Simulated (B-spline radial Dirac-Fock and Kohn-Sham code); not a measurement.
## Form factor and incoherent scattering function of Pa⁷⁶⁺

System: protactinium as Pa⁷⁶⁺ in the configuration [Ne] 3s2 3p3.

Model: Dirac-Fock orbitals of the configuration average with a finite nucleus. Program: an atomic code on a B-spline grid. f₀ is the Fourier transform of the spherical electron density, S the Waller-Hartree incoherent function, and s = sin θ/λ. The electron scattering factor follows from the Mott-Bethe formula f_e = 0.023934 Å⁻¹·(Z − f₀)/s².

```tsv
s (Å⁻¹)	f₀	S	f_e (Å)
0	15.000	0.000	–
0.05	14.997	0.003	727.619
0.1	14.990	0.013	181.924
0.15	14.976	0.030	80.869
0.2	14.958	0.053	45.500
0.25	14.935	0.082	29.129
0.3	14.906	0.118	20.236
0.35	14.872	0.160	14.874
0.4	14.834	0.208	11.394
0.45	14.790	0.262	9.007
0.5	14.742	0.322	7.301
0.6	14.630	0.459	5.077
0.7	14.501	0.617	3.737
0.8	14.354	0.793	2.866
0.9	14.192	0.987	2.270
1	14.014	1.196	1.843
1.1	13.822	1.418	1.527
1.2	13.618	1.651	1.286
1.4	13.177	2.140	0.950
1.6	12.702	2.648	0.732
1.8	12.205	3.160	0.582
2	11.695	3.664	0.475
2.5	10.429	4.839	0.309
3	9.262	5.844	0.217
3.5	8.259	6.683	0.162
4	7.431	7.391	0.125
5	6.207	8.556	0.081
6	5.320	9.527	0.057
```

f₀ starts at the number of electrons, 15, and has fallen to half at s ≈ 3.96 Å⁻¹. The sum of ⟨r²⟩ over the electrons is 0.1425 bohr². For an ion f_e diverges as s goes to zero, because of the net charge.

Values without a named source are computed, but for edge energies of neutral atoms, which are taken from tables.
